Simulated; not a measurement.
The numbers below are computed, except where a source is named.
I2+, 51 electrons, occupied as [Kr] 4d10 5s2 5p2 5d1 (not the ground configuration).

Level of theory: Dirac Kohn-Sham, PBE, spin-unpolarised, spherical densities, point nucleus; open shells fill j = l - 1/2 first (a radial shooting solver on a logarithmic mesh with Libxc functionals).

Energy parts (eV):
part                       energy
total                 -193675.595
kinetic                205302.304
electron-nucleus      -469570.446
Hartree                 75513.650
exchange-correlation    -4921.102

Orbitals (lengths in bohr, moments of r in powers of bohr; r(max) is where P^2 peaks):
| orbital | occ. | eigenvalue (eV) | <r^4> | <r^2> | <r> | r(max) |
|---|---|---|---|---|---|---|
| 1s1/2 | 2 | -32984.31 | 2.642e-06 | 0.001005 | 0.02722 | 0.01753 |
| 2s1/2 | 2 | -5113.990 | 0.0004492 | 0.01613 | 0.1167 | 0.09925 |
| 2p1/2 | 2 | -4799.452 | 0.0002869 | 0.01193 | 0.09846 | 0.07613 |
| 2p3/2 | 4 | -4500.703 | 0.0003443 | 0.01322 | 0.1041 | 0.08093 |
| 3s1/2 | 2 | -1050.641 | 0.01933 | 0.1127 | 0.3138 | 0.2858 |
| 3p1/2 | 2 | -920.6317 | 0.01844 | 0.1074 | 0.3040 | 0.2723 |
| 3p3/2 | 4 | -864.4090 | 0.02122 | 0.1155 | 0.3155 | 0.2829 |
| 3d3/2 | 4 | -635.4386 | 0.01730 | 0.09721 | 0.2865 | 0.2300 |
| 3d5/2 | 6 | -623.6168 | 0.01808 | 0.09956 | 0.2901 | 0.2330 |
| 4s1/2 | 2 | -203.3592 | 0.5627 | 0.6183 | 0.7397 | 0.6808 |
| 4p1/2 | 2 | -157.9848 | 0.7028 | 0.6797 | 0.7723 | 0.6987 |
| 4p3/2 | 4 | -147.0278 | 0.8108 | 0.7298 | 0.8003 | 0.7230 |
| 4d3/2 | 4 | -74.0544 | 1.597 | 0.9691 | 0.9106 | 0.7730 |
| 4d5/2 | 6 | -72.3299 | 1.678 | 0.9929 | 0.9217 | 0.7815 |
| 5s1/2 | 2 | -37.7991 | 22.16 | 3.876 | 1.858 | 1.663 |
| 5p1/2 | 2 | -26.9784 | 39.30 | 5.092 | 2.124 | 1.866 |
| 5p3/2 | 0 | -25.6297 | 45.21 | 5.467 | 2.201 | 1.935 |
| 5d3/2 | 1 | -12.1511 | 219.3 | 11.73 | 3.203 | 2.704 |
| 5d5/2 | 0 | -12.0284 | 227.4 | 11.95 | 3.234 | 2.733 |

The highest occupied level is 5d3/2 at -12.151 eV. The configuration is held as typed, so some empty levels lie below it. Summed over all electrons, <r^2> = 47.01 bohr^2, which gives a Langevin (diamagnetic) susceptibility term of -37.2 x 10^-6 cm^3/mol. The density falls to 0.001 e/bohr^3 at r = 4.26 bohr.

Run time: the calculation behind this took 0.2 s (wall time) on one thread (processor not recorded).
